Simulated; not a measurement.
**Nudged elastic band run: Cl₂GaH₅NSi**

Input:

```yaml
crystal:
  periodic: [false, false, false]
  atoms:
    - { symbol: Ga, position_ang: [-0.038595, -0.000828, -0.321972] }
    - { symbol: Cl, position_ang: [0.074664, -0.390551, 1.798713] }
    - { symbol: Cl, position_ang: [1.778156, 0.385031, -1.410378] }
    - { symbol: "N", position_ang: [-1.650223, 0.139364, -1.138175] }
    - { symbol: H, position_ang: [-2.490336, -0.227639, -0.686684] }
    - { symbol: H, position_ang: [-1.718838, 0.126007, -2.157955] }
    - { symbol: Si, position_ang: [0.013804, -0.032599, 5.406192] }
    - { symbol: H, position_ang: [-0.785364, -1.185932, 5.951618] }
    - { symbol: H, position_ang: [1.44311, -0.095873, 5.872553] }
    - { symbol: H, position_ang: [-0.618678, 1.28302, 5.773288] }
magnetization:
  spin_polarized: true
  initial_magnetization: 1
basis:
  gaussian: { orbitals: def2-SVP }
hamiltonian:
  xc: pbe
neb:
  order_check: false
  images: 9
  f_tol: 0.03
  max_iterations: 60
  final_atoms:
    - { symbol: Ga, position_ang: [-0.10412883, -0.83810618, 0.14595392] }
    - { symbol: Cl, position_ang: [-1.49750692, -0.54907692, 2.95447587] }
    - { symbol: Cl, position_ang: [1.65621758, 0.40892578, 0.68328054] }
    - { symbol: "N", position_ang: [-1.26164081, 0.00737978, -1.05750699] }
    - { symbol: H, position_ang: [-2.18992255, -0.41817728, -1.16317522] }
    - { symbol: H, position_ang: [-1.37623372, 1.01634028, -0.88956664] }
    - { symbol: Si, position_ang: [-0.03467604, 0.00358031, 4.36826866] }
    - { symbol: H, position_ang: [0.0934243, -1.12149492, 5.35184026] }
    - { symbol: H, position_ang: [1.24603259, 0.24796575, 3.63558155] }
    - { symbol: H, position_ang: [-0.5238656, 1.24266338, 5.05804807] }
  initial_path:
    images:
      - { positions_ang: [[-0.038595, -0.000828, -0.321972], [0.074664, -0.390551, 1.798713], [1.778156, 0.385031, -1.410378], [-1.650223, 0.139364, -1.138175], [-2.490336, -0.227639, -0.686684], [-1.718838, 0.126007, -2.157955], [0.013804, -0.032599, 5.406192], [-0.785364, -1.185932, 5.951618], [1.44311, -0.095873, 5.872553], [-0.618678, 1.28302, 5.773288]] }
      - { positions_ang: [[-0.0310017, 0.00104927, -0.25760003], [0.0597682, -0.31244588, 1.93694498], [1.81028114, 0.31243128, -1.35244361], [-1.65464303, 0.11221161, -1.10345778], [-2.45969635, -0.34539877, -0.72306681], [-1.76018447, 0.26498964, -2.04442248], [0.01123897, -0.02775966, 5.30892527], [-0.77563417, -1.18311489, 5.8419927], [1.42971654, -0.09033215, 5.77936359], [-0.62214512, 1.26836953, 5.70096416]] }
      - { positions_ang: [[-0.0234084, 0.00292655, -0.19322806], [0.04487239, -0.23434075, 2.07517696], [1.84240628, 0.23983156, -1.29450921], [-1.65906306, 0.08505923, -1.06874056], [-2.4290567, -0.46315853, -0.75944962], [-1.80153095, 0.40397227, -1.93088995], [0.00867394, -0.02292032, 5.21165854], [-0.76590433, -1.18029778, 5.7323674], [1.41632308, -0.08479129, 5.68617419], [-0.62561224, 1.25371907, 5.62864031]] }
      - { positions_ang: [[-0.0158151, 0.00480382, -0.1288561], [0.02997659, -0.15623563, 2.21340895], [1.87453142, 0.16723183, -1.23657482], [-1.66348309, 0.05790684, -1.03402334], [-2.39841706, -0.5809183, -0.79583243], [-1.84287742, 0.54295491, -1.81735743], [0.00610891, -0.01808098, 5.1143918], [-0.7561745, -1.17748067, 5.62274211], [1.40292961, -0.07925044, 5.59298478], [-0.62907936, 1.2390686, 5.55631647]] }
      - { positions_ang: [[-0.00822179, 0.0066811, -0.06448413], [0.01508078, -0.0781305, 2.35164093], [1.90665656, 0.09463211, -1.17864042], [-1.66790312, 0.03075445, -0.99930612], [-2.36777741, -0.69867806, -0.83221523], [-1.8842239, 0.68193755, -1.7038249], [0.00354388, -0.01324164, 5.01712507], [-0.74644467, -1.17466356, 5.51311681], [1.38953615, -0.07370959, 5.49979537], [-0.63254649, 1.22441814, 5.48399262]] }
      - { positions_ang: [[-0.00062849, 0.00855837, -0.00011216], [0.00018498, -2.538e-05, 2.48987291], [1.9387817, 0.02203239, -1.12070603], [-1.67232315, 0.00360206, -0.96458889], [-2.33713776, -0.81643783, -0.86859804], [-1.92557037, 0.82092019, -1.59029238], [0.00097885, -0.0084023, 4.91985834], [-0.73671483, -1.17184646, 5.40349151], [1.37614269, -0.06816873, 5.40660597], [-0.63601361, 1.20976767, 5.41166878]] }
      - { positions_ang: [[-0.02132856, -0.16077454, 0.02910105], [-0.2993534, -0.10983569, 2.5827935], [1.88226887, 0.09941107, -0.75990872], [-1.59018668, 0.00435761, -0.98317251], [-2.30769472, -0.73678572, -0.92751348], [-1.81570304, 0.86000421, -1.45014723], [-0.00615213, -0.00600577, 4.8095404], [-0.57068701, -1.16177615, 5.39316126], [1.35012067, -0.00494183, 5.05240108], [-0.61358401, 1.21634682, 5.34094464]] }
      - { positions_ang: [[-0.04202863, -0.33010745, 0.05831427], [-0.59889178, -0.21964599, 2.67571409], [1.82575605, 0.17678975, -0.3991114], [-1.50805021, 0.00511315, -1.00175613], [-2.27825168, -0.65713361, -0.98642892], [-1.70583571, 0.89908822, -1.31000208], [-0.01328311, -0.00360925, 4.69922247], [-0.40465918, -1.15170584, 5.38283101], [1.32409865, 0.05828506, 4.6981962], [-0.59115441, 1.22292596, 5.27022049]] }
      - { positions_ang: [[-0.06272869, -0.49944036, 0.08752749], [-0.89843016, -0.3294563, 2.76863468], [1.76924323, 0.25416842, -0.03831409], [-1.42591375, 0.00586869, -1.02033975], [-2.24880863, -0.5774815, -1.04534435], [-1.59596838, 0.93817224, -1.16985693], [-0.02041409, -0.00121273, 4.58890453], [-0.23863135, -1.14163553, 5.37250076], [1.29807663, 0.12151196, 4.34399131], [-0.5687248, 1.2295051, 5.19949635]] }
      - { positions_ang: [[-0.08342876, -0.66877327, 0.11674071], [-1.19796854, -0.43926661, 2.86155528], [1.7127304, 0.3315471, 0.32248323], [-1.34377728, 0.00662424, -1.03892337], [-2.21936559, -0.49782939, -1.10425979], [-1.48610105, 0.97725626, -1.02971179], [-0.02754507, 0.00118379, 4.47858659], [-0.07260353, -1.13156522, 5.36217051], [1.27205461, 0.18473886, 3.98978643], [-0.5462952, 1.23608424, 5.12877221]] }
      - { positions_ang: [[-0.10412883, -0.83810618, 0.14595392], [-1.49750692, -0.54907692, 2.95447587], [1.65621758, 0.40892578, 0.68328054], [-1.26164081, 0.00737978, -1.05750699], [-2.18992255, -0.41817728, -1.16317522], [-1.37623372, 1.01634028, -0.88956664], [-0.03467604, 0.00358031, 4.36826866], [0.0934243, -1.12149492, 5.35184026], [1.24603259, 0.24796575, 3.63558155], [-0.5238656, 1.24266338, 5.05804807]] }
```

Run as:

```bash
$ dft run input.yaml --threads 4 --pin off --max-ram 5120MiB --backend cpu --events-out ev --progress --plain --runs-dir out
```

Output, in part (warnings, iteration lines, the closing report on the highest movable image, with atoms numbered from 0):

```
NEB end point (image 0): max|allowed force component| = 1.303e-2 eV/Å (the criterion of neb.relax_end_points is 1.000e-2)
NEB end point (image 10): max|allowed force component| = 2.086e-2 eV/Å (the criterion of neb.relax_end_points is 1.000e-2)
NEB iter   1: max|band force component| = 5.061e0 eV/Å  barrier→ = 1.0185 eV  barrier← = 1.3715 eV  Δτ_max = 0.2000 Å  (380 SCF iters)
NEB iter   2: max|band force component| = 1.378e0 eV/Å  barrier→ = 0.3690 eV  barrier← = 0.7220 eV  Δτ_max = 0.2000 Å  (302 SCF iters)
NEB iter   3: max|band force component| = 8.485e-1 eV/Å  barrier→ = 0.3019 eV  barrier← = 0.6549 eV  Δτ_max = 0.1980 Å  (298 SCF iters)
NEB iter   4: max|band force component| = 1.057e0 eV/Å  barrier→ = 0.2361 eV  barrier← = 0.5891 eV  Δτ_max = 0.0996 Å  (307 SCF iters)
NEB iter   5: max|band force component| = 1.028e0 eV/Å  barrier→ = 0.2169 eV  barrier← = 0.5699 eV  Δτ_max = 0.0998 Å  (290 SCF iters)
NEB iter   6: max|band force component| = 3.875e-1 eV/Å  barrier→ = 0.1775 eV  barrier← = 0.5305 eV  CI = image 3  Δτ_max = 0.2000 Å  (286 SCF iters)
NEB iter   7: max|band force component| = 4.325e-1 eV/Å  barrier→ = 0.2045 eV  barrier← = 0.5575 eV  CI = image 3  Δτ_max = 0.1001 Å  (288 SCF iters)
NEB iter   8: max|band force component| = 3.966e-1 eV/Å  barrier→ = 0.1972 eV  barrier← = 0.5502 eV  CI = image 3  Δτ_max = 0.1008 Å  (283 SCF iters)
NEB iter   9: max|band force component| = 3.169e-1 eV/Å  barrier→ = 0.1904 eV  barrier← = 0.5434 eV  CI = image 3  Δτ_max = 0.1007 Å  (287 SCF iters)
NEB iter  10: max|band force component| = 1.520e-1 eV/Å  barrier→ = 0.1849 eV  barrier← = 0.5379 eV  CI = image 3  Δτ_max = 0.1483 Å  (288 SCF iters)
NEB iter  11: max|band force component| = 1.125e-1 eV/Å  barrier→ = 0.1822 eV  barrier← = 0.5352 eV  CI = image 3  Δτ_max = 0.0845 Å  (285 SCF iters)
NEB iter  12: max|band force component| = 1.269e-1 eV/Å  barrier→ = 0.1811 eV  barrier← = 0.5341 eV  CI = image 3  Δτ_max = 0.0422 Å  (285 SCF iters)
NEB iter  13: max|band force component| = 1.184e-1 eV/Å  barrier→ = 0.1800 eV  barrier← = 0.5330 eV  CI = image 3  Δτ_max = 0.0422 Å  (287 SCF iters)
NEB iter  14: max|band force component| = 1.275e-1 eV/Å  barrier→ = 0.1790 eV  barrier← = 0.5319 eV  CI = image 3  Δτ_max = 0.0211 Å  (286 SCF iters)
NEB iter  15: max|band force component| = 9.855e-2 eV/Å  barrier→ = 0.1784 eV  barrier← = 0.5313 eV  CI = image 3  Δτ_max = 0.0211 Å  (291 SCF iters)
NEB iter  16: max|band force component| = 4.231e-2 eV/Å  barrier→ = 0.1778 eV  barrier← = 0.5308 eV  CI = image 3  Δτ_max = 0.0422 Å  (291 SCF iters)
NEB iter  17: max|band force component| = 6.479e-2 eV/Å  barrier→ = 0.1766 eV  barrier← = 0.5296 eV  CI = image 3  Δτ_max = 0.0211 Å  (287 SCF iters)
NEB iter  18: max|band force component| = 6.229e-2 eV/Å  barrier→ = 0.1760 eV  barrier← = 0.5290 eV  CI = image 3  Δτ_max = 0.0211 Å  (290 SCF iters)
NEB iter  19: max|band force component| = 5.979e-2 eV/Å  barrier→ = 0.1753 eV  barrier← = 0.5283 eV  CI = image 3  Δτ_max = 0.0212 Å  (288 SCF iters)
NEB iter  20: max|band force component| = 4.399e-2 eV/Å  barrier→ = 0.1746 eV  barrier← = 0.5276 eV  CI = image 3  Δτ_max = 0.0211 Å  (287 SCF iters)
NEB iter  21: max|band force component| = 3.428e-2 eV/Å  barrier→ = 0.1739 eV  barrier← = 0.5269 eV  CI = image 3  Δτ_max = 0.0211 Å  (289 SCF iters)
NEB iter  22: max|band force component| = 3.671e-2 eV/Å  barrier→ = 0.1731 eV  barrier← = 0.5261 eV  CI = image 3  Δτ_max = 0.0211 Å  (290 SCF iters)
NEB iter  23: max|band force component| = 3.878e-2 eV/Å  barrier→ = 0.1723 eV  barrier← = 0.5253 eV  CI = image 3  Δτ_max = 0.0105 Å  (290 SCF iters)
NEB iter  24: max|band force component| = 3.967e-2 eV/Å  barrier→ = 0.1719 eV  barrier← = 0.5249 eV  CI = image 3  Δτ_max = 0.0105 Å  (248 SCF iters)
NEB iter  25: max|band force component| = 4.048e-2 eV/Å  barrier→ = 0.1715 eV  barrier← = 0.5245 eV  CI = image 3  Δτ_max = 0.0105 Å  (249 SCF iters)
NEB iter  26: max|band force component| = 4.121e-2 eV/Å  barrier→ = 0.1711 eV  barrier← = 0.5241 eV  CI = image 3  Δτ_max = 0.0105 Å  (254 SCF iters)
NEB iter  27: max|band force component| = 4.185e-2 eV/Å  barrier→ = 0.1707 eV  barrier← = 0.5237 eV  CI = image 3  Δτ_max = 0.0105 Å  (248 SCF iters)
NEB iter  28: max|band force component| = 4.241e-2 eV/Å  barrier→ = 0.1703 eV  barrier← = 0.5233 eV  CI = image 3  Δτ_max = 0.0105 Å  (246 SCF iters)
NEB iter  29: max|band force component| = 4.291e-2 eV/Å  barrier→ = 0.1699 eV  barrier← = 0.5228 eV  CI = image 3  Δτ_max = 0.0105 Å  (248 SCF iters)
NEB iter  30: max|band force component| = 4.334e-2 eV/Å  barrier→ = 0.1694 eV  barrier← = 0.5224 eV  CI = image 3  Δτ_max = 0.0105 Å  (249 SCF iters)
NEB iter  31: max|band force component| = 4.373e-2 eV/Å  barrier→ = 0.1690 eV  barrier← = 0.5220 eV  CI = image 3  Δτ_max = 0.0211 Å  (247 SCF iters)
NEB iter  32: max|band force component| = 4.435e-2 eV/Å  barrier→ = 0.1682 eV  barrier← = 0.5211 eV  CI = image 3  Δτ_max = 0.0211 Å  (287 SCF iters)
NEB iter  33: max|band force component| = 4.469e-2 eV/Å  barrier→ = 0.1673 eV  barrier← = 0.5203 eV  CI = image 3  Δτ_max = 0.0211 Å  (289 SCF iters)
NEB iter  34: max|band force component| = 4.464e-2 eV/Å  barrier→ = 0.1664 eV  barrier← = 0.5194 eV  CI = image 3  Δτ_max = 0.0211 Å  (288 SCF iters)
NEB iter  35: max|band force component| = 4.489e-2 eV/Å  barrier→ = 0.1655 eV  barrier← = 0.5184 eV  CI = image 3  Δτ_max = 0.0211 Å  (288 SCF iters)
NEB iter  36: max|band force component| = 4.578e-2 eV/Å  barrier→ = 0.1646 eV  barrier← = 0.5176 eV  CI = image 3  Δτ_max = 0.0211 Å  (289 SCF iters)
NEB iter  37: max|band force component| = 4.338e-2 eV/Å  barrier→ = 0.1638 eV  barrier← = 0.5167 eV  CI = image 3  Δτ_max = 0.0211 Å  (288 SCF iters)
NEB iter  38: max|band force component| = 4.590e-2 eV/Å  barrier→ = 0.1629 eV  barrier← = 0.5159 eV  CI = image 3  Δτ_max = 0.0211 Å  (289 SCF iters)
NEB iter  39: max|band force component| = 4.644e-2 eV/Å  barrier→ = 0.1621 eV  barrier← = 0.5151 eV  CI = image 3  Δτ_max = 0.0211 Å  (287 SCF iters)
NEB iter  40: max|band force component| = 4.498e-2 eV/Å  barrier→ = 0.1613 eV  barrier← = 0.5143 eV  CI = image 3  Δτ_max = 0.0211 Å  (289 SCF iters)
NEB iter  41: max|band force component| = 4.246e-2 eV/Å  barrier→ = 0.1605 eV  barrier← = 0.5135 eV  CI = image 3  Δτ_max = 0.0211 Å  (288 SCF iters)
NEB iter  42: max|band force component| = 4.163e-2 eV/Å  barrier→ = 0.1597 eV  barrier← = 0.5127 eV  CI = image 3  Δτ_max = 0.0211 Å  (291 SCF iters)
NEB iter  43: max|band force component| = 4.085e-2 eV/Å  barrier→ = 0.1590 eV  barrier← = 0.5120 eV  CI = image 3  Δτ_max = 0.0211 Å  (289 SCF iters)
NEB iter  44: max|band force component| = 3.972e-2 eV/Å  barrier→ = 0.1583 eV  barrier← = 0.5113 eV  CI = image 3  Δτ_max = 0.0211 Å  (291 SCF iters)
NEB iter  45: max|band force component| = 3.844e-2 eV/Å  barrier→ = 0.1576 eV  barrier← = 0.5106 eV  CI = image 3  Δτ_max = 0.0211 Å  (290 SCF iters)
NEB iter  46: max|band force component| = 3.695e-2 eV/Å  barrier→ = 0.1570 eV  barrier← = 0.5099 eV  CI = image 3  Δτ_max = 0.0211 Å  (291 SCF iters)
NEB iter  47: max|band force component| = 3.526e-2 eV/Å  barrier→ = 0.1564 eV  barrier← = 0.5093 eV  CI = image 3  Δτ_max = 0.0211 Å  (292 SCF iters)
NEB iter  48: max|band force component| = 3.549e-2 eV/Å  barrier→ = 0.1558 eV  barrier← = 0.5088 eV  CI = image 3  Δτ_max = 0.0211 Å  (289 SCF iters)
NEB iter  49: max|band force component| = 3.491e-2 eV/Å  barrier→ = 0.1553 eV  barrier← = 0.5083 eV  CI = image 3  Δτ_max = 0.0423 Å  (288 SCF iters)
NEB iter  50: max|band force component| = 3.562e-2 eV/Å  barrier→ = 0.1544 eV  barrier← = 0.5074 eV  CI = image 3  Δτ_max = 0.0846 Å  (285 SCF iters)
NEB iter  51: max|band force component| = 6.245e-2 eV/Å  barrier→ = 0.1532 eV  barrier← = 0.5062 eV  CI = image 3  Δτ_max = 0.0423 Å  (285 SCF iters)
NEB iter  52: max|band force component| = 6.306e-2 eV/Å  barrier→ = 0.1530 eV  barrier← = 0.5060 eV  CI = image 3  Δτ_max = 0.0211 Å  (284 SCF iters)
NEB iter  53: max|band force component| = 3.622e-2 eV/Å  barrier→ = 0.1529 eV  barrier← = 0.5058 eV  CI = image 3  Δτ_max = 0.0211 Å  (293 SCF iters)
NEB iter  54: max|band force component| = 3.171e-2 eV/Å  barrier→ = 0.1528 eV  barrier← = 0.5058 eV  CI = image 3  Δτ_max = 0.0211 Å  (287 SCF iters)
NEB iter  55: max|band force component| = 3.046e-2 eV/Å  barrier→ = 0.1528 eV  barrier← = 0.5058 eV  CI = image 3  Δτ_max = 0.0211 Å  (284 SCF iters)
NEB iter  56: max|band force component| = 2.913e-2 eV/Å  barrier→ = 0.1528 eV  barrier← = 0.5058 eV  CI = image 3  Δτ_max = 0.0000 Å  (586 SCF iters)
Total energy: -86831.46730021 eV, -3190.9975668003 hartree
Atom 0 at    -0.003066     0.362717     0.029830 Å, force     0.002054     0.000754    -0.000838 eV/Å
Atom 1 at     0.055972     0.675499     2.317605 Å, force    -0.000127     0.000322    -0.001978 eV/Å
Atom 2 at     1.847516    -0.082773    -1.035005 Å, force    -0.000560    -0.000362     0.000761 eV/Å
Atom 3 at    -1.587891    -0.236078    -0.690987 Å, force    -0.002545    -0.002000     0.002474 eV/Å
Atom 4 at    -2.458623     0.139623    -0.302007 Å, force    -0.000910     0.000379    -0.000916 eV/Å
Atom 5 at    -1.647276    -0.276801    -1.714358 Å, force     0.001720     0.001266    -0.001450 eV/Å
Atom 6 at    -0.034668    -0.035369     4.802823 Å, force     0.000441    -0.000482     0.001657 eV/Å
Atom 7 at    -0.744754    -1.357382     4.788052 Å, force     0.000275    -0.000321    -0.000068 eV/Å
Atom 8 at     1.377876    -0.175625     5.292205 Å, force    -0.000040     0.000281    -0.000362 eV/Å
Atom 9 at    -0.797386     0.986189     5.599042 Å, force    -0.000308     0.000163     0.000720 eV/Å
Dipole moment:    -0.522449     0.116580     0.036465 e Å
```

The forces met the threshold. Beside the main top the profile has a ripple of under 15 meV (maxima at images 3, 5), which may be a very shallow well or noise. A structure lower than the last end lies on the path between it and the top, so the climb from that side starts below the end, which may itself be a saddle point or a shallow side well. A vibrational analysis at the climbing image gives one clearly imaginary mode, 186i cm⁻¹: a first-order saddle point.

Final band (atoms are numbered from 1 in the order of the input):

| image | path coordinate (Å) | energy (eV) | Ga1–Cl2 (Å) | Cl2–Si7 (Å) |
| --- | --- | --- | --- | --- |
| 0 | 0.00 | 0.000 | 2.16 | 3.63 |
| 1 | 1.14 | -0.003 | 2.16 | 3.59 |
| 2 | 2.29 | 0.002 | 2.16 | 3.40 |
| 3 | 3.43 | 0.153 | 2.31 | 2.59 |
| 4 | 4.85 | -0.233 | 3.55 | 2.09 |
| 5 | 6.27 | -0.223 | 3.59 | 2.09 |
| 6 | 7.70 | -0.237 | 3.44 | 2.09 |
| 7 | 9.12 | -0.262 | 3.33 | 2.10 |
| 8 | 10.54 | -0.303 | 3.24 | 2.10 |
| 9 | 11.96 | -0.384 | 3.10 | 2.11 |
| 10 | 13.38 | -0.353 | 3.15 | 2.11 |

Run time: 19 min on 4 threads of Arm Neoverse V1, on a shared host, peak memory 0.24 GiB.
